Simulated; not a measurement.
All-electron atom: Pu70+ in [Ar] 3d6. Method: scalar-relativistic Kohn-Sham, PBE, spin-unpolarised, spherical densities, point nucleus; computed with a radial shooting solver on a logarithmic mesh with Libxc functionals.

Radial electron density D(r) = 4 pi r^2 rho(r):

```
   r/bohr * D(r) (the largest magnitude, 176, reaches the edge; | marks zero)
 0.001745 |              *
 0.001936 |                *
 0.002165 |                  *
 0.002403 |                    *
 0.002666 |                      *
 0.002982 |                         *
 0.003309 |                           *
 0.003701 |                              *
 0.004107 |                                *
 0.004593 |                                   *
 0.005097 |                                     *
 0.005656 |                                       *
 0.006326 |                                        *
 0.007019 |                                         *
 0.007851 |                                          *
 0.008711 |                                         *
 0.009744 |                                         *
  0.01081 |                                        *
    0.012 |                                       *
  0.01342 |                                     *
  0.01489 |                                    *
  0.01665 |                                    *
  0.01848 |                                    *
  0.02067 |                                     *
  0.02293 |                                        *
  0.02545 |                                           *
  0.02846 |                                              *
  0.03158 |                                                  *
  0.03533 |                                                     *
   0.0392 |                                                      *
  0.04384 |                                                     *
  0.04865 |                                                  *
  0.05398 |                                              *
  0.06038 |                                         *
    0.067 |                                     *
  0.07494 |                                  *
  0.08315 |                                 *
    0.093 |                                  *
   0.1032 |                                    *
   0.1145 |                                      *
   0.1281 |                                     *
   0.1421 |                                  *
    0.159 |                           *
   0.1764 |                    *
   0.1973 |             *
   0.2189 |       *
   0.2429 |   *
   0.2717 | *
   0.3015 |*
   0.3372 *
   0.3741 *
   0.4185 *
   0.4643 *
```

D(r) has 3 maxima, at r = 0.00817, 0.0398, 0.118 bohr, and minima at 0.0171, 0.0818 bohr, inside which lie 1.86, 11.03 electrons.

Timing: the run behind this took 0.11 s on one thread (processor not recorded).
